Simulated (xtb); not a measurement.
xtb input (GFN-FF):

```bash
xtb mol.xyz --gfnff --opt tight --chrg 0 --uhf 0
```
mol.xyz:
```
2

Cs    -0.00000000    -0.00000000    -1.65715595
I      0.00000000     0.00000000     1.71969014
```

End of the output:

```
         :::::::::::::::::::::::::::::::::::::::::::::::::::::
         ::                     SUMMARY                     ::
         :::::::::::::::::::::::::::::::::::::::::::::::::::::
         :: total energy              -0.118142094414 Eh    ::
         :: gradient norm              0.000128851429 Eh/a0 ::
         ::.................................................::
         :: bond energy               -0.042553127964 Eh    ::
         :: angle energy               0.000000000000 Eh    ::
         :: torsion energy             0.000000000000 Eh    ::
         :: repulsion energy           0.000110783843 Eh    ::
         :: electrostat energy        -0.075302357436 Eh    ::
         :: dispersion energy         -0.000397392856 Eh    ::
         :: HB energy                  0.000000000000 Eh    ::
         :: XB energy                  0.000000000000 Eh    ::
         :: bonded atm energy          0.000000000000 Eh    ::
         :: external energy            0.000000000000 Eh    ::
         :: add. restraining           0.000000000000 Eh    ::
         :: total charge               0.000000000000 e     ::
         :::::::::::::::::::::::::::::::::::::::::::::::::::::

           -------------------------------------------------
          |                Property Printout                |
           -------------------------------------------------

molecular dipole:
                 x           y           z       tot (Debye)
 q only:        0.000       0.000      -2.126       5.404
           -------------------------------------------------
          |                Geometry Summary                 |
           -------------------------------------------------

      molecular mass/u    :      259.8099239
   center of mass at/Å    :        0.0000000       0.0000000      -0.0076200
  moments of inertia/u·Å² :        0.0000000E+00   0.7360398E+03   0.7360398E+03
rotational constants/cm⁻¹ :             Infinity   0.2290315E-01   0.2290315E-01

 * 1 selected distances

     #   Z          #   Z                                           value/Å
     0   0          0   0                                         0.0000000 (max)

 * 0 distinct bonds (by element types)

   Z      Z             #   av. dist./Å        max./Å        min./Å

optimized geometry written to: xtbopt.xyz

           -------------------------------------------------
          | TOTAL ENERGY               -0.118142094414 Eh   |
          | GRADIENT NORM               0.000128851429 Eh/α |
           -------------------------------------------------
########################################################################
[WARNING] Runtime exception occurred
-1- gfnff_setup: Could not read topology file.
########################################################################

------------------------------------------------------------------------
------------------------------------------------------------------------
 total:
 SCF:
 ANC optimizer:
```
